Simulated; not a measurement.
Reactions of C2H6BFOS (`CSB(O)CF`).

Computed with an electronic-structure code on PBE0-D4/def2-TZVP structures; ΔE is electronic, products minus reactants. CCSD(T)/CBS is the MP2 limit (def2-TZVPP, def2-QZVPP) plus CCSD(T) − MP2 in def2-TZVPP, frozen cores. This one scheme is used for every species, atoms too. DFT in def2-TZVPP. Open shells (•) are unrestricted, without spin–orbit coupling. Spin–orbit coupling would lower the free atoms: a little for B, C, F, O, S. Each species was taken in one conformer, which may not be the lowest.

```json
{"reaction": "`CSB(O)CF` + H–F → `OB(F)CF` + CH₃SH", "MP2/CBS(def2) (eV)": "-0.79", "PBE0-D4 (eV)": "-0.85", "HF/CBS(def2) (eV)": "-1.27", "CCSD(T)/CBS(def2) (eV)": "-0.87"}
{"reaction": "`CSB(O)CF` + H₂ → `CSB(C)O` + H–F", "MP2/CBS(def2) (eV)": "-1.48", "PBE0-D4 (eV)": "-1.33", "HF/CBS(def2) (eV)": "-1.34", "CCSD(T)/CBS(def2) (eV)": "-1.40"}
{"reaction": "`CSB(O)CF` + NH₃ → `NB(O)CF` + CH₃SH", "MP2/CBS(def2) (eV)": "-0.42", "PBE0-D4 (eV)": "-0.44", "HF/CBS(def2) (eV)": "-0.69", "CCSD(T)/CBS(def2) (eV)": "-0.46"}
{"reaction": "`CSB(O)CF` → `[CH]F` + `CSBO`", "MP2/CBS(def2) (eV)": "4.34", "PBE0-D4 (eV)": "4.32", "HF/CBS(def2) (eV)": "3.55", "CCSD(T)/CBS(def2) (eV)": "4.06"}
{"reaction": "`CSB(O)CF` + `CC(O)CO` → `CSB(C)O` + `OCC(O)CF`", "MP2/CBS(def2) (eV)": "-0.25", "PBE0-D4 (eV)": "-0.24", "HF/CBS(def2) (eV)": "-0.24", "CCSD(T)/CBS(def2) (eV)": "-0.24"}
{"reaction": "`CSB(O)CF` → B• + 2 C• + F• + 6 H• + O• + S•", "MP2/CBS(def2) (eV)": "49.68", "PBE0-D4 (eV)": "48.90", "HF/CBS(def2) (eV)": "35.60", "CCSD(T)/CBS(def2) (eV)": "48.56"}
{"reaction": "`CSB(O)CF` + H₂O → `OB(O)CF` + CH₃SH", "MP2/CBS(def2) (eV)": "-0.43", "PBE0-D4 (eV)": "-0.48", "HF/CBS(def2) (eV)": "-0.82", "CCSD(T)/CBS(def2) (eV)": "-0.49"}
{"reaction": "`CSB(O)CF` → `[CH2]` (triplet) + `CSB(O)F`", "MP2/CBS(def2) (eV)": "2.50", "PBE0-D4 (eV)": "2.49", "HF/CBS(def2) (eV)": "0.85", "CCSD(T)/CBS(def2) (eV)": "2.45"}
{"reaction": "`CSB(O)CF` + H–F → `CSB(O)F` + `CF`", "MP2/CBS(def2) (eV)": "-1.45", "PBE0-D4 (eV)": "-1.47", "HF/CBS(def2) (eV)": "-1.82", "CCSD(T)/CBS(def2) (eV)": "-1.47"}
{"reaction": "`CSB(O)CF` + CH₄ → `CSB(C)O` + `CF`", "MP2/CBS(def2) (eV)": "-0.12", "PBE0-D4 (eV)": "-0.08", "HF/CBS(def2) (eV)": "-0.13", "CCSD(T)/CBS(def2) (eV)": "-0.10"}
```

Largest T1 diagnostic: 0.018, for `[CH]F`.

Wall-clock times of runs on species here (2 to 13 atoms): PBE0-D4/def2-TZVPP single point (18 runs), 0.05 to 4.4 s each on 2 to 4 threads, plus one NVIDIA H100 GPU for one of the runs; CCSD(T)/def2-TZVPP single point (18 runs), 0.1 s to 7 min each on 2 to 4 threads, plus one NVIDIA H100 GPU for one of the runs; PBE0-D4/def2-TZVP vibrational analysis (15 runs), 0.15 s to 3.2 min each on 2 to 4 threads; MP2/def2-QZVPP single point (9 runs), 5.5 to 36 s each on 2 to 4 threads, plus one NVIDIA H100 GPU for one of the runs. They ran on various AMD EPYC, Arm Neoverse and Intel Xeon processors (where recorded). Some hosts and some GPUs were shared, and the program was a development build.
